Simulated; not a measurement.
Task: Name a neutral molecule of C, F, N, Si and H with HOMO–LUMO gap (PBE/def2-TZVPP) between 5.45 and 5.75 eV and LUMO energy (ωB97M-V/def2-TZVPP) between 1.70 and 2.00 eV (PBE0-D4/def2-TZVP geometry).

Result: `NC(F)(F)[SiH3]` (5.70 eV, 1.74 eV); `N[SiH2]CF` (5.53 eV, 1.92 eV); `N[SiH2]CCF` (5.63 eV, 1.88 eV); `FC(F)=N[SiH3]` (5.74 eV, 1.89 eV); `N[SiH2]C(F)[SiH3]` (5.48 eV, 1.81 eV); `F[SiH2]NC[SiH3]` (5.50 eV, 1.79 eV). Other molecules can fit too; these were computed, each in one conformer that needn't be the lowest.

Wall-clock times of runs on species here: PBE0-D4/def2-TZVP vibrational analysis (3 runs), 1.9 to 2.3 min each. They ran on 2 to 4 threads of Arm Neoverse V1 or Arm Neoverse V2 (where recorded). Some shared hosts; development build.
